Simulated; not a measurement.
Series SiH2X2: r2SCAN-D4/def2-TZVP single points on relaxed structures, gas phase. Binding counts from free atoms in the multiplicity of their measured ground term, without zero-point energy. A dash marks a value that wasn't run or was left out as unsound. The structures are stationary points that may keep the symmetry of their start. Remarks come from the PBE and PBE0 runs and from stability tests at other levels; not every state was tested. HOMO above LUMO (over both spins in singlets and doublets, within one spin in higher multiplets; at PBE or PBE0), or a gap under 0.15 eV within one spin, warns that the state may not be the lowest or that an electron is smeared out.

**Question.** Estimate the order by binding per atom (eV), lowest first.
A. Si(OH)2H2 (SiO2H4) (singlet)
B. Si(SiH3)2H2 (Si3H8) (singlet)
C. SiBr2H2 (SiH2Br2) (singlet)
D. Si(NH2)2H2 (SiN2H6) (singlet)
E. Si(GeH3)2H2 (SiGe2H8) (singlet)
F. Si(CCH)2H2 (C4H4Si) (singlet)
G. SiF2H2 (SiH2F2) (singlet)
H. Si(OMe)2H2 (C2H8O2Si) (singlet)
I. SiCl2H2 (SiH2Cl2) (singlet)
J. Si(CN)2H2 (C2H2N2Si) (singlet)

**Answer.** E (2.76), C (2.85), B (2.94), I (3.09), D (3.41), A (3.72), G (3.83), H (3.89), F (4.44), J (4.52).

In full:

```csv
species,atoms,state,geometry,HOMO (eV),LUMO (eV),gap (eV),vertical IE (eV),vertical triplet (eV),binding per atom (eV),point group (within 0.1 Å),remarks
SiF2H2 (SiH2F2),5,singlet,r2SCAN-D4/def2-TZVP,-8.76,-0.06,8.70,12.39,–,3.83,C2v,–
SiBr2H2 (SiH2Br2),5,singlet,PBE-D4/def2-TZVP,-7.69,-1.32,6.37,10.45,5.93,2.85,C2v,"gap within one spin near zero at PBE or PBE0 (+1 doublet), gap within one spin near zero at PBE or PBE0 (triplet)"
SiCl2H2 (SiH2Cl2),5,singlet,PBE-D4/def2-TZVP,-8.09,-0.62,7.47,11.04,–,3.09,C2v,–
Si(OH)2H2 (SiO2H4),7,singlet,PBE-D4/def2-TZVP,-7.72,0.04,7.76,11.02,–,3.72,–,–
Si(SH)2H2 (SiH4S2),7,singlet,r2SCAN-D4/def2-TZVP,-6.56,-0.76,5.80,9.35,5.32,3.05,C2,–
Si(CN)2H2 (C2H2N2Si),7,singlet,r2SCAN-D4/def2-SVP,-9.24,-2.54,6.70,12.04,5.61,4.52,C2v,gap within one spin near zero at PBE or PBE0 (+1 doublet)
Si(CCH)2H2 (C4H4Si),9,singlet,PBE0-D4/def2-SVP,-7.25,-1.25,6.01,9.85,4.85,4.44,C2v,–
Si(NH2)2H2 (SiN2H6),9,singlet,PBE-D4/def2-TZVP,-6.13,0.76,6.88,9.15,6.11,3.41,C2,–
Si(SiH3)2H2 (Si3H8),11,singlet,PBE0-D4/def2-SVP,-7.20,-0.82,6.38,9.77,5.59,2.94,C2v,–
SiMe2H2 (C2H8Si),11,singlet,PBE-D4/def2-TZVP,-7.78,0.90,8.68,10.75,–,3.67,C2v,"gap within one spin near zero at PBE or PBE0 (+1 doublet), gap within one spin near zero at PBE or PBE0 (triplet)"
Si(GeH3)2H2 (SiGe2H8),11,singlet,PBE0-D4/def2-SVP,-7.17,-0.69,6.47,9.67,5.75,2.76,–,–
Si(OMe)2H2 (C2H8O2Si),13,singlet,PBE0-D4/def2-SVP,-6.95,0.53,7.48,–,–,3.89,C2,–
Si(OAc)2H2 (C4H8O4Si),17,singlet,r2SCAN-D4/def2-SVP,-7.00,-1.13,5.87,–,5.14,4.47,C2v,"gap within one spin near zero at PBE or PBE0 (+1 doublet), gap within one spin near zero at PBE or PBE0 (triplet)"
```

The gap (eV) runs from 5.80 (Si(SH)2H2) to 8.70 (SiF2H2). The vertical IE (eV) runs from 9.15 (Si(NH2)2H2) to 12.39 (SiF2H2). The vertical triplet (eV) runs from 4.85 (Si(CCH)2H2) to 6.11 (Si(NH2)2H2).

Wall-clock times, where recorded: PBE0-D4/def2-TZVP single point (13 runs, 5 to 17 atoms), 0.65 to 14 s each on 2 to 4 threads; PBE-D4/def2-TZVP relaxation (5 runs, 5 to 11 atoms), 1.6 to 20 s each on 2 to 4 threads; r2SCAN-D4/def2-TZVP single point (37 runs, 5 to 17 atoms), 0.7 to 35 s each on 2 to 4 threads; r2SCAN-D4/def2-TZVP relaxation (2 runs, 5 to 7 atoms), 2.8 to 6.5 s each on 4 threads; PBE0-D4/def2-SVP relaxation (4 runs, 9 to 13 atoms), 8 s to 4.7 min each on 2 to 4 threads; r2SCAN-D4/def2-SVP relaxation (2 runs, 7 to 17 atoms), 6.5 to 34 s each on 4 threads. They ran on various AMD EPYC, Arm Neoverse and Intel Xeon processors. Launch command of the longest: `dft run in.yaml --threads 4 --pin off --events-out ev --progress --plain --max-ram 4787MiB`. The times give a sense of scale, and aren't a controlled comparison. The hosts were shared, and the program was a development build.
